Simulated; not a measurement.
C$_{2}$H$_{5}$BrClGa, SMILES `C[CH2][Ga]([Cl])[Br]`, 10 atoms. Total charge 0; spin multiplicity 1. Correlated methods include outer-core shells of Br, Ga, which these sets cover unevenly. Scalar relativity is left out up to krypton. All runs use 4 threads of a server CPU on a shared host. Correlated methods freeze the cores.

Question: Give the basis size and wall time and peak host memory of each of these runs. direct RPA on PBE orbitals/def2-TZVPP energy; RHF-MP2/def2-TZVPP energy; RKS PBE0-D4/def2-SVP energy; RKS B3LYP-D4/def2-TZVPP energy and forces; RKS ωB97X-V/def2-TZVPP energy; RHF-MP2/def2-QZVPP energy; RKS ωB97M-V/def2-SVP energy; RKS PBE0-D4/def2-TZVPP energy; RKS ωB97M-V/def2-QZVPP energy; RKS PBE0-D4/def2-TZVP relaxation (12 steps); RHF-CCSD(T)/def2-SVP energy; RKS PBE0-D4/def2-QZVPP energy. (Estimate.)

Answer: The calculation gave: Other jobs shared the machine, so times are rough.

```json
{"level": "RKS PBE0-D4/def2-SVP", "job": "energy", "functions": "135", "wall time": "2.3 s", "peak host memory (GiB)": "0.37"}
{"level": "RHF-MP2/def2-TZVPP", "job": "energy", "functions": "270", "wall time": "7 s", "peak host memory (GiB)": "0.8"}
{"level": "RKS PBE0-D4/def2-TZVPP", "job": "energy", "functions": "270", "wall time": "7 s", "peak host memory (GiB)": "1.2"}
{"level": "RKS ωB97M-V/def2-SVP", "job": "energy", "functions": "135", "wall time": "9 s", "peak host memory (GiB)": "0.53"}
{"level": "direct RPA on PBE orbitals/def2-TZVPP", "job": "energy", "functions": "270", "wall time": "9 s", "peak host memory (GiB)": "0.7"}
{"level": "RKS B3LYP-D4/def2-TZVPP", "job": "energy and forces", "functions": "270", "wall time": "10 s", "peak host memory (GiB)": "1.2"}
{"level": "RKS ωB97X-V/def2-TZVPP", "job": "energy", "functions": "270", "wall time": "15 s", "peak host memory (GiB)": "1.4"}
{"level": "RKS PBE0-D4/def2-QZVPP", "job": "energy", "functions": "512", "wall time": "21 s", "peak host memory (GiB)": "2.9"}
{"level": "RHF-CCSD(T)/def2-SVP", "job": "energy", "functions": "135", "wall time": "24 s", "peak host memory (GiB)": "0.87"}
{"level": "RKS ωB97M-V/def2-QZVPP", "job": "energy", "functions": "512", "wall time": "41 s", "peak host memory (GiB)": "2.9"}
{"level": "RHF-MP2/def2-QZVPP", "job": "energy", "functions": "512", "wall time": "46 s", "peak host memory (GiB)": "3.7"}
{"level": "RKS PBE0-D4/def2-TZVP", "job": "relaxation (12 steps)", "functions": "225", "wall time": "92 s", "peak host memory (GiB)": "0.85"}
```

B3LYP here is the variant with VWN-RPA as its local correlation; programs differ in this.

Hardware used for the timed runs behind this: 4 threads of Arm Neoverse V1. The machines were shared, and the program was a development build.
